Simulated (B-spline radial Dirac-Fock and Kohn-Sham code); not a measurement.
## The As-like isoelectronic sequence (33 electrons), Z = 97 to 110

These are calculated numbers from an atomic code on a B-spline grid; the model is multi-electron Dirac-Fock with separately optimised hole states, Breit and Lamb-shift corrections added in first order. Binding energies in eV, tabulated ground configurations ([Ar] 3d10 4s2 4p3 throughout). Correlation and solid-state effects are left out.

```tsv
ion	3s	3d5/2	4s	outermost level	NIST ionisation energy
Bk⁶⁴⁺	10372.0	7950.4	5032.5	4586.2 (4p)	4445 ± 24
Cf⁶⁵⁺	10689.7	8172.1	5189.8	4723.8 (4p)	4570 ± 30
Es⁶⁶⁺	11014.5	8396.9	5350.3	4863.8 (4p)	4700 ± 40
Fm⁶⁷⁺	11346.5	8624.7	5514.1	5006.2 (4p)	4840 ± 40
Md⁶⁸⁺	11685.9	8855.5	5681.4	5151.1 (4p)	4970 ± 50
No⁶⁹⁺	12033.0	9089.3	5852.1	5298.4 (4p)	5110 ± 50
Lr⁷⁰⁺	?	?	?	?	?
Rf⁷¹⁺	12750.6	9566.0	6204.1	5600.6 (4p)	5390 ± 60
Db⁷²⁺	13121.8	9808.8	6385.7	5755.6 (4p)	5530 ± 70
Sg⁷³⁺	13501.6	10054.7	6571.0	5913.1 (4p)	5680 ± 90
Bh⁷⁴⁺	13890.1	10303.6	6760.3	6073.3 (4p)	5830 ± 90
Hs⁷⁵⁺	14287.9	10555.4	6953.6	6236.2 (4p)	5980 ± 100
Mt⁷⁶⁺	14694.4	10810.4	7150.8	6401.8 (4p)	6130 ± 110
Ds⁷⁷⁺	15110.6	11068.3	7352.3	6570.2 (4p)	6280 ± 120
```

Question: Fill in the row of Lr⁷⁰⁺.

Answer: 3s 12387.6, 3d5/2 9326.1, 4s 6026.2, outermost 5448.3 (4p), NIST 5250 ± 60 eV.

NIST's values are for the lowest levels; a dash marks a value that is missing or belongs to another shell. Their kind here: theoretical. Where a p, d or f shell is open in either ion the computed value averages over both j values and all terms, while the table refers to the lowest levels; that difference holds spin-orbit splitting (largest in heavy or highly charged ions), term energies where several electrons share open shells, and correlation, and it can reach 10 % or more.
